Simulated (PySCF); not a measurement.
**Electron correlation in Bk+ (berkelium, charge +1)**

[Rn] 5f8 7s1 7p1, one real determinant (an excited configuration). Computed with PySCF 2.14 in cc-pVDZ-X2C, with the spin-free X2C one-electron Hamiltonian (Gaussian nucleus). Frozen: [Kr] 4d10 4f14; 36 electrons correlated.

MP2 pair energies summed by pair of shells (mhartree):

```json
{"pair": "5f-6p", "energy": "-191.27", "share (%)": "20.2"}
{"pair": "5d-5f", "energy": "-157.69", "share (%)": "16.7"}
{"pair": "5f-5f", "energy": "-131.13", "share (%)": "13.8"}
{"pair": "6p-6p", "energy": "-97.28", "share (%)": "10.3"}
{"pair": "5d-5d", "energy": "-90.54", "share (%)": "9.6"}
{"pair": "5d-6p", "energy": "-83.84", "share (%)": "8.9"}
{"pair": "5f-6s", "energy": "-30.06", "share (%)": "3.2"}
{"pair": "5p-5d", "energy": "-27.20", "share (%)": "2.9"}
{"pair": "5d-6s", "energy": "-24.35", "share (%)": "2.6"}
{"pair": "6s-6p", "energy": "-23.70", "share (%)": "2.5"}
{"pair": "6p-7s", "energy": "-15.63", "share (%)": "1.7"}
{"pair": "5p-5f", "energy": "-14.72", "share (%)": "1.6"}
{"pair": "5f-7s", "energy": "-9.53", "share (%)": "1.0"}
{"pair": "6p-7p", "energy": "-7.53", "share (%)": "0.8"}
{"pair": "5p-5p", "energy": "-6.91", "share (%)": "0.7"}
{"pair": "5p-6p", "energy": "-6.37", "share (%)": "0.7"}
{"pair": "5f-7p", "energy": "-4.36", "share (%)": "0.5"}
{"pair": "5s-5d", "energy": "-4.08", "share (%)": "0.4"}
{"pair": "6s-6s", "energy": "-3.83", "share (%)": "0.4"}
{"pair": "5p-6s", "energy": "-3.72", "share (%)": "0.4"}
{"pair": "5d-7s", "energy": "-2.80", "share (%)": "0.3"}
{"pair": "5s-5p", "energy": "-2.42", "share (%)": "0.3"}
{"pair": "5s-5f", "energy": "-2.15", "share (%)": "0.2"}
{"pair": "7s-7p", "energy": "-1.48", "share (%)": "0.2"}
{"pair": "5d-7p", "energy": "-1.42", "share (%)": "0.2"}
{"pair": "6s-7s", "energy": "-0.93", "share (%)": "0.1"}
{"pair": "5s-6p", "energy": "-0.57", "share (%)": "0.1"}
{"pair": "6s-7p", "energy": "-0.48", "share (%)": "0.1"}
{"pair": "5s-5s", "energy": "-0.45", "share (%)": "0.0"}
{"pair": "5s-6s", "energy": "-0.17", "share (%)": "0.0"}
```

Total MP2 correlation energy: -946.90 mhartree.

Same-spin part -391.07 and opposite-spin part -555.84 mhartree; SCS-MP2 scales them by 1/3 and 6/5 to -797.36 mhartree.

The basis was made for the ground configuration and has no added diffuse functions, which can raise the energy of the promoted electron.

The reference is one real determinant that mixes LS terms of this configuration.

This basis was not built for core-valence correlation, so the inner-shell part is incomplete.
